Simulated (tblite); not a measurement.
**Question.** What does the GFN2-xTB structure of `[SiH3]N([SiH3])[SiH2]C#C[SiH2]` [radical] look like in three dimensions? (Doublet state.)

**Answer.** 
```xyz
17
C2H10NSi4 angstrom
Si     3.895   -0.490    1.509
C      2.482   -0.587    0.407
C      1.483   -0.682   -0.297
Si    -0.016   -0.710   -1.362
N     -1.305    0.153   -0.537
Si    -2.552   -0.721    0.301
Si    -1.072    1.853   -0.249
H      4.973   -1.451    1.393
H      4.088    0.681    2.339
H     -0.458   -2.090   -1.579
H      0.212   -0.014   -2.636
H     -2.906   -1.880   -0.519
H     -3.704    0.169    0.443
H     -2.085   -1.162    1.620
H     -0.489    2.430   -1.460
H     -2.380    2.446    0.025
H     -0.172    2.069    0.890
```

Any rigid rotation of these coordinates is as good. Atoms count from 1 in this order. The C–Si distances run from 1.795 Å (Si1–C2, drawn single) to 1.839 Å (C3–Si4, drawn single), a spread of 0.044 Å. N5 (nitrogen bonded to 3 Si) is almost planar (angles 120.5°, 120.3° and 117.4°, sum 358.2°, 0.13 Å off the plane of its three neighbours). Si6 (silicon bonded to N and 3 H) is tetrahedral (angles from 107.6° to 110.9°). Si7 (silicon bonded to N and 3 H) is tetrahedral (angles from 107.6° to 110.8°).

Bonds between heavy atoms (Å): Si1–C2 1.795, C2≡C3 1.226, C3–Si4 1.839, Si4–N5 1.757, N5–Si6 1.739, N5–Si7 1.739.

Computed geometry: GFN2-xTB, gas phase. This method treats the open shell by occupation alone, without spin polarisation.

Point group: C1 (no symmetry element, even within 0.4 Å). Its lowest GFN2-xTB frequency is 11 cm⁻¹, too small to tell a flat minimum from a shallow saddle. Torsions: C3–Si4–N5–Si6 -101°.

One conformer stands for the species.

Wall-clock times with 17 atoms in the input: GFN2-xTB harmonic vibrations run, 0.7 s; GFN2-xTB geometry optimisation, 1.6 s. They ran on one thread of Arm Neoverse V2. This isn't a like-for-like benchmark. The hosts were shared, so the times are rough.
